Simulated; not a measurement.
Problem. Coulomb parameter of the 6d shell of the dubnium ion Db2+ in the model configuration [Rn] 5f14 6d2 7s1, as a second difference U = [E(n + 0.5) + E(n - 0.5) - 2 E(n)] / (0.5)^2 with all orbitals relaxed. "Bare": the charge of the atom changes with n. "Screened": the 7s shell takes up the change at fixed total charge, which measures U(6d,6d) + U(7s,7s) - 2 U(6d,7s). Method: Dirac Kohn-Sham, PBE, spin-unpolarised, spherical densities, finite nucleus; open shells are shared between the two j in proportion to 2j + 1; Fermi nuclear charge, rms radius 5.96 fm (estimated from 0.836 A^(1/3) + 0.57 fm); computed with a radial shooting solver on a logarithmic mesh with Libxc functionals. Estimate both.

Solution. U(bare) = 9.462 eV, U(screened by 7s) = 0.335 eV.

Cost: 5 timed runs behind this took 0.28 to 0.29 s of wall time each (median 0.29 s), on one thread (processor not recorded).
